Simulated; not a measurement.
A set of 12 reactions (ligand exchange), with CCSD(T)/CBS values in kJ/mol:

```tsv
reaction	ΔE
`[NH2][AlH][GaH2]` + `O[Si](O)(O)O` → `O[Si](O)(O)[O][GaH2]` + `[NH2][AlH2]`	-76.8
`C/C(O)=[N]\[SbH2]` + `C=NCO` → `C=NC[O][SbH2]` + `CC(=N)O`	-21.7
`CO[Si@@H](N)[Si@H](N)F` + `N=CO` → `N[SiH](F)/N=C/O` + `CO[SiH2]N`	-84.4
`[CH3][AlH][Te][SiH3]` + `O[SiH2][SiH3]` → `[CH3][AlH][O][SiH2][SiH3]` + `[SiH3][TeH]`	-34.4
`F[SiH](F)[NH][GeH3]` + `BO` → `B[O][GeH3]` + `N[SiH](F)F`	-10.9
`OC[SiH](F)F` + `S[SiH2]Cl` → `F[SiH](F)S[SiH2]Cl` + CH₃OH	-80.0
`C[Si](F)(Cl)C#N` + NH₃ → `C[Si](N)(F)Cl` + `C#N`	-35.9
`C=[C]([SiH3])[GeH3]` + `[GeH3][SeH]` → `[GeH3][Se][GeH3]` + `C=C[SiH3]`	-69.2
`C/C(F)=[CH]/[GeH3]` + `CNC` → `C[N](C)[GeH3]` + `C=C(C)F`	-5.8
`[SiH3][O][AlH][SiH3]` + `[OH][SnH2][OH]` → `[OH][SnH2][O][SiH3]` + `[AlH2][O][SiH3]`	-98.3
`NB(O)F` + `[SiH3]S` → `OB(F)S[SiH3]` + NH₃	32.6
`NN([SiH3])[SiH3]` + `C#C[SeH]` → `C#C[Se][SiH3]` + `NN[SiH3]`	-10.0
```

Program: an electronic-structure code. Geometries: PBE0-D4/def2-TZVP. ΔE: electronic, gas phase. CCSD(T)/CBS adds triple-zeta CCSD(T) − MP2 to the extrapolated MP2 energy (def2 sets, frozen cores). This one scheme is used for every species. Double bonds are as drawn, so ΔE can hold a change between cis and trans. Functionals use def2-TZVPP. Elements past krypton have def2 core potentials. For Ga, Ge, Sb, Se, Sn, Te outer-core shells are correlated without core-valence functions, which leaves a few kJ/mol of doubt a bond. Scalar relativity is left out up to krypton. Each species was taken in one conformer, which may not be the lowest. Close contacts that the SMILES don't draw, and that count in the energies: Ga···O 2.20 Å in `O[Si](O)(O)[O][GaH2]`.

Task: Give the mean, mean absolute and largest difference (level minus CCSD(T)/CBS, kJ/mol) for: PBE-D4, r2SCAN-D4, PBE0-D4, ωB97X-V, ωB97M-V, B2PLYP, PBE, HF/def2-TZVPP, SCS-MP2/def2-TZVPP, HF/def2-QZVPP, MP2/def2-QZVPP, SCS-MP2/def2-QZVPP, HF/CBS(def2), MP2/CBS(def2). (Estimate.)

Result: The calculation gave: 
| level | mean | mean absolute | largest |
| --- | --- | --- | --- |
| PBE-D4 | 6.3 | 8.8 | 30.4 |
| r2SCAN-D4 | 0.0 | 2.6 | 8.4 |
| PBE0-D4 | 4.2 | 6.3 | 20.2 |
| ωB97X-V | -0.4 | 2.5 | -6.3 |
| ωB97M-V | -1.1 | 2.4 | -5.3 |
| B2PLYP | -1.0 | 3.3 | -8.3 |
| PBE | 6.8 | 9.6 | 31.8 |
| HF/def2-TZVPP | -5.5 | 10.4 | -26.4 |
| SCS-MP2/def2-TZVPP | -2.6 | 4.9 | -12.8 |
| HF/def2-QZVPP | -6.3 | 11.2 | -29.2 |
| MP2/def2-QZVPP | -2.7 | 4.4 | -10.5 |
| SCS-MP2/def2-QZVPP | -3.1 | 4.3 | -14.0 |
| HF/CBS(def2) | -6.4 | 11.3 | -29.6 |
| MP2/CBS(def2) | -2.7 | 4.7 | -9.6 |

The largest T1 diagnostic in the set is 0.015, for `C/C(O)=[N]\[SbH2]` (customary mark 0.02).

CCSD(T)/CBS is a level of theory with its own doubt, and the functionals carry their triple-zeta basis error, so these figures describe this set and don't rank the functionals.

Wall-clock times of runs on species here (3 to 16 atoms): PBE-D4/def2-TZVPP single point (47 runs), 0.35 to 8.5 s each on 2 to 4 threads, plus one NVIDIA H100 GPU for 2 of the runs; B97M-V/def2-TZVPP single point (37 runs), 0.85 to 33 s each on 2 to 4 threads, plus one NVIDIA H100 GPU for 2 of the runs; PBE0-D4/def2-TZVP relaxation (47 runs), 1.3 s to 2.3 min each on 2 to 4 threads, plus one NVIDIA H100 GPU for 4 of the runs; PBE0-D4/def2-TZVP vibrational analysis (37 runs), 3.6 s to 7.9 min each on 2 to 4 threads, plus one NVIDIA H100 GPU for 3 of the runs. They ran on various AMD EPYC, Arm Neoverse and Intel Xeon processors (where recorded). Some hosts and some GPUs were shared, so the times are rough. The program was a development build.
